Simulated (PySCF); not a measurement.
C6H12O, charge +1, doublet, at a GFN2-xTB geometry (a state made from the parent by changing its charge; the spin is typed, not shown lowest). Base run: PySCF with MP2/STO-3G.

Input for PySCF:
```python
from pyscf import gto, scf, mp

mol = gto.M(
    atom='''
C    -1.959107   -1.591454    0.525862
C    -0.989399   -0.383712    0.621732
C    -1.684457    0.866023    0.164280
C     0.224291   -0.714087   -0.246666
C     1.193854    0.457919   -0.316915
C     2.615348    0.050292   -0.535529
O     0.842531    1.597937   -0.218175
H    -1.458325   -2.493957    0.863528
H    -2.815826   -1.396787    1.164524
H    -2.307285   -1.736582   -0.493078
H    -0.677921   -0.284536    1.665965
H    -2.123817    0.769434   -0.827635
H    -2.418470    1.231619    0.879041
H    -0.904258    1.664198    0.085365
H    -0.079363   -0.888359   -1.286040
H     0.737500   -1.608261    0.106628
H     3.028020   -0.245912    0.431389
H     3.188710    0.895719   -0.911745
H     2.687615   -0.799956   -1.209136
''',
    basis='sto-3g',
    charge=1,
    spin=1,
    verbose=4,
)

mf = scf.UHF(mol)
mf.kernel()

pt = mp.MP2(mf)
pt.kernel()
print('E(MP2) = %.10f' % pt.e_tot)
mf.analyze()
```

Variants of this job, named by their change:

```tsv
change	ΔE vs base (kcal/mol)	SCF-reference <S^2>	SCF cycles	outcome
base	0.000	0.787	17	converged
charge = 2; multiplicity = 3	348.7	2.040	28	converged
charge = 0; multiplicity = 1	?	0.000	9	converged
charge = 3; multiplicity = 2	-	-	50	not converged
charge = 2; multiplicity = 1	318.1	0.000	15	converged
charge = 1; multiplicity = 4	157.2	3.760	16	converged
charge = 1; multiplicity = 6	-	-	50	not converged
```

### Question
Some entries are withheld; supply them.

### Answer

- charge = 0; multiplicity = 1, ΔE vs base (kcal/mol): -147.6

Open shells are given as the SCF converged; they aren't shown to be the lowest states, and a large step between rows can be another state.

All states are at the same geometry, so the differences are vertical. Another spin state of an ion may lie lower. Anions depend strongly on diffuse functions, and one that lies above the neutral species isn't bound at this level. A row whose <S^2> is well above S(S+1) is a mixture of spin states.
